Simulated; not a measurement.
Species: Th LXXXI. Configuration: [Ne].

Method: non-relativistic Kohn-Sham, LB94 model potential, spin-polarised, spherical densities, point nucleus; relativity is left out, which matters for an element this heavy; computed with a radial shooting solver on a logarithmic mesh with Libxc functionals.

Energy parts (hartree):
| part | energy |
|---|---|
| kinetic | 15424.9986 |
| electron-nucleus | -31609.0678 |
| Hartree | 910.0108 |
(The LB94 potential has no energy functional, so no total or exchange-correlation energy is given.)

Orbitals (lengths in bohr, moments of r in powers of bohr; <r^-3> diverges for s and p1/2):
orbital,occ.,eigenvalue (hartree),<r^-3>,<r^2>
1s,2,-3823.792,-,0.0003760
2s,2,-883.0049,-,0.005613
2p,6,-866.7800,27130,0.004107
3s,0,-381.5615,-,0.02887
3p,0,-376.2094,7626,0.02572

The highest occupied level is 2p at -23586 eV. For comparison, the ionisation energy in NIST's Atomic Spectra Database is 24060 eV (theoretical). In exact Kohn-Sham theory the highest level is minus the ionisation energy, but local and semilocal functionals leave it too shallow, through self-interaction and a potential that decays too fast; potentials with the right tail come closer. Summed over all electrons, <r^2> = 0.03662 bohr^2, which gives a Langevin (diamagnetic) susceptibility term of -0.029 x 10^-6 cm^3/mol. The density falls to 0.001 e/bohr^3 at r = 0.27 bohr. The electron density at the nucleus is 5.12e+05 e/bohr^3.

Time and hardware: the run behind this took 0.07 s of wall time on one thread (processor not recorded).
